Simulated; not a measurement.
Input:

```yaml
crystal:
  periodic: [false, false, false]
  atoms:
    - { symbol: Ta, position_ang: [0.0, 0.0, 0.0] }
    - { symbol: F, position_ang: [2.28, 0.0, 0.0] }
    - { symbol: O, position_ang: [0.0, 0.0, 2.02] }
    - { symbol: H, position_ang: [-0.2547, -0.9174, 2.3571] }
    - { symbol: Cl, position_ang: [0.0, 0.0, -2.47] }
    - { symbol: F, position_ang: [-0.965, 1.6714, 0.0] }
    - { symbol: F, position_ang: [-0.965, -1.6714, 0.0] }
    - { symbol: O, position_ang: [0.7315, 1.7488, -1.3375] }
    - { symbol: Al, position_ang: [2.0414, 1.6374, -2.5377] }
    - { symbol: H, position_ang: [2.4173, 0.2554, -3.156] }
    - { symbol: H, position_ang: [2.8134, 2.9218, -2.9712] }
    - { symbol: H, position_ang: [1.9139, 1.0347, -0.7914] }
basis:
  gaussian: { orbitals: def2-SVP }
hamiltonian:
  xc: pbe
relax:
  f_tol: 0.15
  max_steps: 25
  restrain:
    - { distance: [0, 7], at: 2.02, k: 30.0 }
    - { distance: [11, 1], at: 0.92, k: 30.0 }
    - { distance: [0, 1], at: 3.13, k: 30.0 }
    - { distance: [11, 7], at: 2.21, k: 30.0 }
output:
  orbitals: {}
```

Command:

```bash
$ dft run input.yaml --threads 4 --pin off --max-ram 5120MiB --backend cpu --events-out ev --progress --plain --runs-dir out
```

Hardware: 4 threads of Arm Neoverse V2 (shared host).

Task: Roughly how long does this run take, and how much memory?

Result: 72 s, with a peak of 0.26 GiB, for 23 ionic steps.
